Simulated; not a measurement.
A set of 12 reactions (redistribution), with CCSD(T)/CBS values in kJ/mol:

```tsv
reaction	ΔE
`O[SiH2]N[SiH2][SiH3]` + `CO[SiH](F)[SiH3]` → `F[SiH2]N[SiH2][SiH3]` + `CO[SiH](O)[SiH3]`	-1.9
`O[SiH2]C(O)(F)F` + `O[SiH](F)N[SiH3]` → `O[SiH2]N[SiH](O)F` + `OC(F)(F)[SiH3]`	-17.1
`[F][GeH2][CH2][SiH3]` + `F[SiH](Cl)Cl` → `[F][GeH2][Cl]` + `F[SiH](Cl)C[SiH3]`	10.4
`BB[SiH2]O` + `[NH2][GeH3]` → `O[SiH2][BH][GeH3]` + `BN`	-119.7
`[NH2][K]` + `C[N](C)[InH2]` → `C[N](C)[K]` + `[NH2][InH2]`	7.1
`[F][Ge][O][SiH3]` + `N[SiH](N)S` → `[NH2][Ge][O][SiH3]` + `N[SiH](F)S`	-32.6
`CO[Si](O)([SiH3])Br` + `Cl[Si]Br` → `O[Si]([SiH3])(Cl)Br` + `CO[Si]Br`	-14.6
`C#[C][Sn]([F])([F])[F]` + `C=C[Si](F)(F)F` → `C=[CH][Sn]([F])([F])[F]` + `C#C[Si](F)(F)F`	-19.3
`CS[SiH](N)O` + `OBCO` → `CS[SiH](O)O` + `NCBO`	-71.4
`C[O][AlH][Cl]` + `C[NH][AlH][NH2]` → `C[NH][AlH][Cl]` + `C[O][AlH][NH2]`	-4.9
`CC(C)B(O)O` + `O[CH2][GaH2]` → `OCB(O)O` + `C[CH](C)[GaH2]`	-21.8
`OB(O)S` + `O=CO[SiH2]F` → `O=COB(O)S` + `O[SiH2]F`	-5.8
```

Program: an electronic-structure code. Geometries: PBE0-D4/def2-TZVP. ΔE: electronic, gas phase. CCSD(T)/CBS is the MP2 limit (def2-TZVPP, def2-QZVPP) plus CCSD(T) − MP2 in def2-TZVPP, frozen cores. This one scheme is used for every species. DFT in def2-TZVPP. B3LYP here is the variant with VWN-RPA as its local correlation; programs differ in this. Elements past krypton have def2 core potentials. For Br, Ga, Ge, In, K, Sn outer-core shells are correlated without core-valence functions, which leaves a few kJ/mol of doubt a bond. Scalar relativity is left out up to krypton. Each species was taken in one conformer, which may not be the lowest. Close contacts that the SMILES don't draw, and that count in the energies: H···B 1.34 Å in `BB[SiH2]O`.

Give the mean, mean absolute and largest difference (level minus CCSD(T)/CBS, kJ/mol) for: r2SCAN-D4, ωB97X-V, ωB97M-V, r2SCAN, PBE0, B3LYP, SCS-MP2/def2-TZVPP, CCSD/def2-TZVPP, CCSD(T)/def2-TZVPP, HF/def2-QZVPP, MP2/def2-QZVPP, SCS-MP2/def2-QZVPP, HF/CBS(def2), CCSD/CBS(def2). (Best estimate.)

The calculation gave: 
```csv
level,mean,mean absolute,largest
r2SCAN-D4,-0.6,2.9,10.4
ωB97X-V,-0.8,3.6,-8.5
ωB97M-V,0.0,2.6,-8.3
r2SCAN,-0.8,3.0,10.5
PBE0,-1.0,3.1,-12.1
B3LYP,-3.1,4.5,-18.8
SCS-MP2/def2-TZVPP,-1.0,2.4,-6.0
CCSD/def2-TZVPP,-1.7,3.3,-16.2
CCSD(T)/def2-TZVPP,-0.9,2.0,-5.1
HF/def2-QZVPP,-5.9,10.4,-68.9
MP2/def2-QZVPP,0.4,2.0,13.4
SCS-MP2/def2-QZVPP,-0.4,1.3,-2.7
HF/CBS(def2),-5.8,10.4,-68.7
CCSD/CBS(def2),-0.8,1.5,-11.3
```

The largest T1 diagnostic in the set is 0.017, for `C[N](C)[InH2]` (customary mark 0.02).

CCSD(T)/CBS is a level of theory with its own doubt, and the functionals carry their triple-zeta basis error, so these figures describe this set and don't rank the functionals.

Wall times of runs on species here (3 to 15 atoms): PBE0-D4/def2-TZVPP single point (48 runs), 0.65 to 14 s each on 2 to 4 threads, plus one NVIDIA H100 GPU for 4 of the runs; B97M-V/def2-TZVPP single point (35 runs), 1.8 to 22 s each on 2 to 4 threads; wB97M-V/def2-TZVPP single point (48 runs), 2.2 to 27 s each on 2 to 4 threads, plus one NVIDIA H100 GPU for 4 of the runs; MP2/def2-QZVPP single point (43 runs), 3.5 to 58 s each on 2 to 4 threads, plus one NVIDIA H100 GPU for 4 of the runs; PBE0-D4/def2-TZVP relaxation (48 runs), 3.3 s to 2.2 min each on 2 to 4 threads, plus one NVIDIA H100 GPU for 4 of the runs; PBE0-D4/def2-TZVP vibrational analysis (34 runs), 9 s to 4.7 min each on 2 to 4 threads. They ran on various AMD EPYC, Arm Neoverse and Intel Xeon processors (where recorded). Some hosts and some GPUs were shared, so the times are rough. The program was a development build.
